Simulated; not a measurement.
Fm33+, 67 electrons, occupied as [Kr] 4d10 4f14 5s2 5p5 (the NIST ground configuration).

Calculated with a radial shooting solver on a logarithmic mesh with Libxc functionals: Dirac Kohn-Sham, LB94 model potential, spin-unpolarised, spherical densities, finite nucleus; open shells fill j = l - 1/2 first; Fermi nuclear charge, rms radius 5.89 fm (estimated from 0.836 A^(1/3) + 0.57 fm).

Energy parts (eV):
kinetic: 1211172.03
electron-nucleus: -2405831.28
Hartree: 272901.54
(The LB94 potential has no energy functional, so no total or exchange-correlation energy is given.)

Orbitals (lengths in bohr, moments of r in powers of bohr):
| orbital | occ. | eigenvalue (eV) | <r^2> | small-component weight |
|---|---|---|---|---|
| 1s1/2 | 2 | -143602.4 | 0.0002046 | 1.55e-01 |
| 2s1/2 | 2 | -28571.84 | 0.002966 | 3.73e-02 |
| 2p1/2 | 2 | -27731.43 | 0.001994 | 3.77e-02 |
| 2p3/2 | 4 | -21841.75 | 0.003147 | 3.06e-02 |
| 3s1/2 | 2 | -8157.058 | 0.01923 | 1.30e-02 |
| 3p1/2 | 2 | -7759.206 | 0.01707 | 1.30e-02 |
| 3p3/2 | 4 | -6369.908 | 0.02303 | 1.09e-02 |
| 3d3/2 | 4 | -5737.114 | 0.01707 | 1.08e-02 |
| 3d5/2 | 6 | -5469.430 | 0.01863 | 1.03e-02 |
| 4s1/2 | 2 | -2890.421 | 0.08698 | 4.91e-03 |
| 4p1/2 | 2 | -2704.026 | 0.08542 | 4.84e-03 |
| 4p3/2 | 4 | -2321.965 | 0.1100 | 4.03e-03 |
| 4d3/2 | 4 | -2024.724 | 0.1061 | 3.84e-03 |
| 4d5/2 | 6 | -1955.921 | 0.1134 | 3.66e-03 |
| 4f5/2 | 6 | -1566.578 | 0.09970 | 3.35e-03 |
| 4f7/2 | 8 | -1546.889 | 0.1029 | 3.28e-03 |
| 5s1/2 | 2 | -1359.041 | 0.3162 | 1.99e-03 |
| 5p1/2 | 2 | -1277.106 | 0.3272 | 1.92e-03 |
| 5p3/2 | 3 | -1154.182 | 0.3994 | 1.67e-03 |
| 5d3/2 | 0 | -1026.383 | 0.4282 | 1.54e-03 |
| 5d5/2 | 0 | -1004.311 | 0.4489 | 1.49e-03 |
| 6s1/2 | 0 | -802.3246 | 0.8676 | 1.06e-03 |

The highest occupied level is 5p3/2 at -1154.2 eV. Summed over all electrons, <r^2> = 6.163 bohr^2, which gives a Langevin (diamagnetic) susceptibility term of -4.88 x 10^-6 cm^3/mol. The electron density at the nucleus is 1.22e+07 e/bohr^3.

The run behind this took 0.16 s on one thread (processor not recorded).
